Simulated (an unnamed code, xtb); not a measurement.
Final energies of [Ge(OH)3]+, multiplicity 1 in kcal/mol relative to the start "T-shaped", each level at its own relaxed geometry (xtb for GFN2-xTB, else the unnamed code in def2-TZVP; correlated levels with the program's default frozen cores; the unnamed code runs restricted). Saddle points were followed down their imaginary modes. A few starts can't show that the lowest structure is among them.

MP2 started from a stationary point reached with PBE0/def2-TZVP, and so inherits that basin.

The structure taken as zero, at frozen-core MP2/def2-TZVP:

```xyz
7

Ge     0.0000     0.0000     0.0000
O     -0.8344     0.0000     1.4754
H     -1.8085     0.0000     1.4340
O     -0.8605     0.0000    -1.4603
H     -0.3376     0.0000    -2.2833
O      1.6949     0.0000    -0.0151
H      2.1462     0.0000     0.8493
```
Charge +1, spin multiplicity 1.

```
start                                                                                          ends at MP2 as  GFN2-xTB  PBE  PBE0  MP2
---------------  --------------------------------------------------------------------------------------------  --------  ---  ----  ---
trigonal planar  same bonds, trigonal planar (Cs); against the zero: sorted bond angles differing by up to 9°       4.4  1.8   2.1  2.2
T-shaped                                                                    same bonds, trigonal planar (C3h)       0.0  0.0   0.0  0.0
```
